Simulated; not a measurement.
Ta2+, configuration [Kr] 4d10 4f14 5s1 5p6 5d3 6p1 (not the ground configuration). Method: scalar-relativistic Kohn-Sham, PBE, spin-polarised, spherical densities, finite nucleus; open shells are filled with parallel spins first (spin-orbit coupling, left out, can overturn this in heavy ions); Fermi nuclear charge, rms radius 5.3507 fm; computed with a radial shooting solver on a logarithmic mesh with Libxc functionals.

Normalised radial functions P(r) = r R(r), r in bohr:

r	5p up	4f down	6p up
0.0008007	0.0011	0.0000	0.0004
0.001085	0.0019	0.0000	0.0007
0.001482	0.0031	0.0000	0.0011
0.002009	0.0052	0.0000	0.0019
0.002723	0.0086	0.0000	0.0032
0.00372	0.0144	0.0000	0.0053
0.005041	0.0237	0.0000	0.0087
0.006832	0.0384	0.0000	0.0141
0.00926	0.0609	0.0001	0.0224
0.01265	0.0949	0.0002	0.0348
0.01714	0.1397	0.0005	0.0513
0.02324	0.1923	0.0016	0.0705
0.03174	0.2398	0.0048	0.0879
0.04302	0.2498	0.0133	0.0915
0.0583	0.1827	0.0347	0.0668
0.07902	0.0122	0.0844	0.0041
0.108	-0.2247	0.1917	-0.0828
0.1463	-0.3589	0.3816	-0.1313
0.1983	-0.2092	0.6645	-0.0749
0.2709	0.2200	0.9965	0.0833
0.3671	0.5290	1.2344	0.1923
0.4975	0.3171	1.2599	0.1024
0.6743	-0.3388	1.0603	-0.1456
0.9212	-0.9250	0.7306	-0.3215
1.248	-1.0022	0.4164	-0.2143
1.692	-0.6678	0.1886	0.1420
2.312	-0.2747	0.0626	0.5171
3.133	-0.0686	0.0147	0.6370
4.246	-0.0089	0.0020	0.4636
5.754	-0.0005	0.0001	0.2026
7.861	0.0000	0.0000	0.0446
10.65	0.0000	0.0000	0.0044

5p up: eigenvalue -62.826 eV, 3 radial nodes at r = 0.0804, 0.234, 0.583 bohr, <r> = 1.27 bohr, 90 % of the charge inside 1.85 bohr. 4f down: eigenvalue -48.178 eV, 0 radial nodes, <r> = 0.628 bohr, 90 % of the charge inside 1.05 bohr. 6p up: eigenvalue -15.019 eV, 4 radial nodes at r = 0.0803, 0.233, 0.570, 1.52 bohr, <r> = 3.35 bohr, 90 % of the charge inside 4.82 bohr.

The calculation behind this needed 0.3 s of wall time on one thread of Arm Neoverse V2. The host was shared with other jobs.
